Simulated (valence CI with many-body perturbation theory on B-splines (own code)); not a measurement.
# Db C: electric-dipole lines

Level of theory: relativistic CI+MBPT: four valence electrons over a frozen Dirac-Fock core [He], a basis of 11 s, 11 p, 10 d, 8 f, 5 g, 2 h functions for each j, with the one-electron correlation potential Σ1 (screened to all orders), the two-electron term Σ2, the three-electron term Σ3, Breit, model QED; selected single and double excitations, second order for the rest (own B-spline code, finite nucleus).

No measured spectrum was set against this ion. As an estimate, large intervals hold to a few tenths of a per cent, small ones and those within an open d or f shell to about a per cent. Among the levels kept, up to 1400 cm⁻¹ of a level comes from second order outside the variational space, and about a tenth of that is noise between levels of different J, which matters for small intervals.

Lines 151 to 200 of 600 in falling wavelength, among levels below 2722.2 Ry, chosen from the strongest by gf and those to the six lowest levels. Wavelengths and rates use the calculated energies. Electric multipoles are in the length gauge, E1 and E2 with the static RPA response of the core. Weak lines are less certain than strong ones. Lines between different terms over intervals too small for the method are left out, as are lines whose strength nearly cancels. The highest levels of a list are the least certain.

Levels are named by their leading jj configuration (3d3/2^4 stands for four electrons in 3d with j = 3/2), which in mixed levels can hold well under half, so a name can repeat and another be missing. Letters in brackets count levels of one name in rising energy.

```tsv
λ vac (nm)	Upper	Lower	A (s⁻¹)	S (a.u.) with core polarisation	S without
0.4971	(2s 2p1/2 2p3/2 3p3/2) J=3 [a]	(2s 2p1/2 2p3/2 3s) J=2 [a]	6.54e+13	2.77e-02	2.77e-02
0.4970	(2s 2p1/2 2p3/2 3d3/2) J=2 [b]	(2s 2p1/2 2p3/2 3p1/2) J=3	1.09e+13	3.29e-03	3.29e-03
0.4966	(2s 2p1/2 2p3/2 3d3/2) J=2 [d]	(2s 2p1/2 2p3/2 3p1/2) J=1 [b]	6.03e+12	1.82e-03	1.82e-03
0.4966	(2s 2p1/2 2p3/2 3d3/2) J=1 [d]	(2s 2p1/2 2p3/2 3p1/2) J=1 [b]	1.52e+13	2.75e-03	2.75e-03
0.4964	(2s 2p1/2 2p3/2 3p3/2) J=1 [b]	(2s 2p1/2 2p3/2 3s) J=2 [b]	5.15e+13	9.32e-03	9.32e-03
0.4964	(2s 2p1/2 2p3/2 3p3/2) J=2 [a]	(2s 2p1/2 2p3/2 3s) J=3	2.65e+12	8.00e-04	8.00e-04
0.4964	(2s 2p1/2 2p3/2 3d3/2) J=2 [d]	(2s 2p1/2 2p3/2 3p1/2) J=2 [c]	9.84e+12	2.97e-03	2.97e-03
0.4963	(2s 2p1/2 2p3/2 3d3/2) J=1 [d]	(2s 2p1/2 2p3/2 3p1/2) J=2 [c]	7.41e+12	1.34e-03	1.34e-03
0.4962	(2s 2p1/2 2p3/2 3p3/2) J=2 [d]	(2s 2p1/2 2p3/2 3s) J=1 [c]	3.58e+12	1.08e-03	1.08e-03
0.4959	(2s 2p1/2 2p3/2 3d5/2) J=1 [b]	(2p1/2^2 2p3/2 3s) J=1	7.20e+12	1.30e-03	1.30e-03
0.4955	(2s 2p1/2 2p3/2 3p3/2) J=2 [d]	(2s 2p1/2 2p3/2 3s) J=2 [c]	2.50e+13	7.52e-03	7.52e-03
0.4947	(2s 2p1/2 2p3/2 3p3/2) J=1 [c]	(2s 2p1/2 2p3/2 3s) J=1 [c]	2.68e+13	4.80e-03	4.80e-03
0.4941	(2s 2p1/2 2p3/2 3d3/2) J=0 [b]	(2s 2p1/2 2p3/2 3p1/2) J=1 [b]	1.72e+13	1.03e-03	1.03e-03
0.4940	(2s^2 2p1/2 3p3/2) J=2	(2s^2 2p1/2 3s) J=1	6.77e+13	2.02e-02	2.02e-02
0.4940	(2s 2p1/2 2p3/2 3p3/2) J=2 [b]	(2s 2p1/2 2p3/2 3s) J=1 [a]	5.55e+12	1.65e-03	1.65e-03
0.4937	(2s 2p1/2 2p3/2 3p3/2) J=0 [a]	(2s 2p1/2 2p3/2 3s) J=1 [a]	5.58e+13	3.32e-03	3.32e-03
0.4935	(2s 2p1/2 2p3/2 3p3/2) J=1 [a]	(2s 2p1/2 2p3/2 3s) J=2 [a]	1.22e+13	2.18e-03	2.18e-03
0.4935	(2s^2 2p1/2 3p3/2) J=1	(2s^2 2p1/2 3s) J=1	2.31e+13	4.10e-03	4.10e-03
0.4935	(2s 2p1/2^2 3p3/2) J=2	(2s 2p1/2^2 3s) J=1	6.69e+13	1.99e-02	1.99e-02
0.4932	(2p1/2^2 2p3/2 3p3/2) J=2	(2p1/2^2 2p3/2 3s) J=1	2.56e+13	7.59e-03	7.59e-03
0.4930	(2s^2 2p1/2 3p3/2) J=1	(2s^2 2p1/2 3s) J=0	4.58e+13	8.12e-03	8.13e-03
0.4928	(2s 2p1/2 2p3/2 3p3/2) J=1 [d]	(2s 2p1/2 2p3/2 3s) J=2 [c]	4.26e+12	7.56e-04	7.56e-04
0.4921	(2s 2p1/2 2p3/2 3d3/2) J=2 [b]	(2s 2p1/2 2p3/2 3p1/2) J=2 [a]	4.96e+12	1.46e-03	1.46e-03
0.4913	(2s 2p1/2 2p3/2 3p3/2) J=2 [b]	(2s 2p1/2 2p3/2 3s) J=3	1.26e+13	3.70e-03	3.70e-03
0.4912	(2s 2p1/2 2p3/2 3p3/2) J=0 [b]	(2s 2p1/2 2p3/2 3s) J=1 [b]	5.17e+13	3.02e-03	3.02e-03
0.4912	(2s 2p1/2 2p3/2 3p3/2) J=2 [d]	(2s 2p1/2 2p3/2 3s) J=1 [b]	3.70e+13	1.08e-02	1.08e-02
0.4910	(2p1/2^2 2p3/2 3p3/2) J=2	(2p1/2^2 2p3/2 3s) J=2	3.09e+13	9.01e-03	9.01e-03
0.4906	(2s^2 2p3/2 3p3/2) J=2	(2s^2 2p3/2 3s) J=1	3.52e+13	1.02e-02	1.02e-02
0.4905	(2s 2p1/2 2p3/2 3p3/2) J=1 [c]	(2s 2p1/2 2p3/2 3s) J=0	3.32e+13	5.80e-03	5.80e-03
0.4905	(2s 2p1/2^2 3p3/2) J=1	(2s 2p1/2^2 3s) J=1	2.35e+13	4.11e-03	4.11e-03
0.4897	(2s 2p1/2 2p3/2 3p3/2) J=1 [c]	(2s 2p1/2 2p3/2 3s) J=1 [b]	3.90e+12	6.78e-04	6.78e-04
0.4893	(2s 2p1/2 2p3/2 3p3/2) J=1 [d]	(2s 2p1/2 2p3/2 3s) J=0	9.11e+12	1.58e-03	1.58e-03
0.4891	(2s 2p1/2 2p3/2 3p3/2) J=2 [a]	(2s 2p1/2 2p3/2 3s) J=2 [a]	2.24e+13	6.48e-03	6.48e-03
0.4888	(2s 2p1/2 2p3/2 3d3/2) J=1 [b]	(2s 2p1/2 2p3/2 3p1/2) J=2 [a]	1.06e+13	1.84e-03	1.84e-03
0.4885	(2s 2p1/2 2p3/2 3p3/2) J=1 [d]	(2s 2p1/2 2p3/2 3s) J=1 [b]	4.31e+13	7.44e-03	7.44e-03
0.4880	(2p1/2^2 2p3/2 3p3/2) J=0	(2s 2p1/2^2 4p1/2) J=1	1.23e+13	7.05e-04	7.05e-04
0.4880	(2s 2p1/2 2p3/2 3p3/2) J=3 [b]	(2s 2p1/2 2p3/2 3s) J=3	3.81e+13	1.53e-02	1.53e-02
0.4876	(2s^2 2p3/2 3p3/2) J=2	(2s^2 2p3/2 3s) J=2	3.51e+13	1.00e-02	1.00e-02
0.4842	(2s 2p1/2 2p3/2 3p3/2) J=2 [b]	(2s 2p1/2 2p3/2 3s) J=2 [a]	1.33e+13	3.73e-03	3.73e-03
0.4835	(2p1/2^2 2p3/2 3p3/2) J=0	(2p1/2^2 2p3/2 3s) J=1	5.25e+13	2.93e-03	2.93e-03
0.4816	(2s^2 2p3/2 3p3/2) J=0	(2s^2 2p3/2 3s) J=1	7.39e+13	4.08e-03	4.08e-03
0.4785	(2s 2p1/2 2p3/2 3p3/2) J=3 [c]	(2s 2p1/2 2p3/2 3s) J=2 [b]	8.59e+12	3.25e-03	3.25e-03
0.4711	(2s 2p1/2 2p3/2 3p3/2) J=2 [c]	(2s 2p1/2 2p3/2 3s) J=1 [a]	4.59e+12	1.19e-03	1.19e-03
0.4705	(2s 2p1/2 2p3/2 3p3/2) J=1 [d]	(2s 2p1/2 2p3/2 3s) J=2 [b]	1.12e+13	1.73e-03	1.73e-03
0.2081	(2p1/2^2 2p3/2 3s) J=1	(2s 2p1/2^2 3d3/2) J=2	2.25e+13	3.00e-04	3.00e-04
0.2081	(2s^2 2p1/2 4p1/2) J=1	(2s^2 2p1/2 3d3/2) J=1	2.51e+13	3.35e-04	3.35e-04
0.2074	(2s 2p1/2^2 4p1/2) J=0	(2s 2p1/2^2 3d3/2) J=1	1.51e+14	6.67e-04	6.67e-04
0.2073	(2s 2p1/2^2 4p1/2) J=1	(2s 2p1/2^2 3d3/2) J=2	1.02e+14	1.35e-03	1.35e-03
0.2072	(2s 2p1/2^2 4p1/2) J=1	(2s 2p1/2^2 3d3/2) J=1	2.15e+13	2.83e-04	2.83e-04
0.2071	(2s^2 2p1/2 4p1/2) J=1	(2s^2 2p1/2 3d3/2) J=2	1.21e+14	1.60e-03	1.60e-03
```

Timing: the calculation behind this took 2.8 min of wall time on one thread of Arm Neoverse N1. The host was shared, so the time is rough.
